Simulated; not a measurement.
Reaction (cleavage of the Si–Si bond): `[SiH3][SiH]1[CH2][AlH]1` + `NBO` → `NBO[SiH3]` + `[CH2]1[AlH][SiH2]1`

Gas-phase electronic energies from the program, PBE0-D4/def2-TZVP geometries. CCSD(T)/CBS is the MP2 limit (def2-TZVPP, def2-QZVPP) plus CCSD(T) − MP2 in def2-TZVPP, frozen cores. This one scheme is used for every species. Functionals use def2-TZVPP. B3LYP here is the variant with VWN-RPA as its local correlation; programs differ in this. One conformer a species, not always the lowest.

Problem. Is it downhill or uphill in electronic energy at CCSD(T)/CBS, and by how much? (Estimate.)

Solution. The program gave: Downhill: ΔE = -0.75 eV.

Problem. What do these levels give: revPBE-D4, B97M-V, PBE0-D4, r2SCAN0-D4, B3LYP, MP2/CBS(def2)? (Estimate.)

Solution. The program gave: revPBE-D4 -0.49, B97M-V -0.70, PBE0-D4 -0.57, r2SCAN0-D4 -0.71, B3LYP -0.80, MP2/CBS(def2) -0.79 eV.

Problem. What do rigid-rotor, harmonic-oscillator terms from PBE0-D4/def2-TZVP frequencies (298.15 K, 1 bar) make of the CCSD(T)/CBS value? (Estimate.)

Solution. The program gave: ΔZPE = -0.06 eV, ΔH = -0.81 eV, ΔS = 3 J/(mol·K), ΔG = -0.82 eV. Modes under 50 cm⁻¹ make the entropy rough.

Largest T1 diagnostic among the species: 0.014.

The D4 term adds +0.04 eV with B3LYP and +0.02 eV with PBE0; it sums over pairs of atoms, weighted by their polarisabilities, and B3LYP, whose exchange is more repulsive, gets the larger term. From r2SCAN to r2SCAN0 (25 % exact exchange), in def2-TZVPP and without D4, ΔE moves by −0.03 eV.

Wall times of runs on species here (7 to 11 atoms): revPBE-D4/def2-TZVPP single point (4 runs), 1.8 to 3.4 s each; r2SCAN0-D4/def2-TZVPP single point (4 runs), 2.6 to 8 s each; MP2/def2-QZVPP single point (3 runs), 14 to 36 s each; PBE0-D4/def2-TZVP vibrational analysis (4 runs), 62 s to 3.8 min each. They ran on 2 threads of various AMD EPYC and Arm Neoverse processors (where recorded). Some hosts were shared, so the times are rough. The program was a development build.
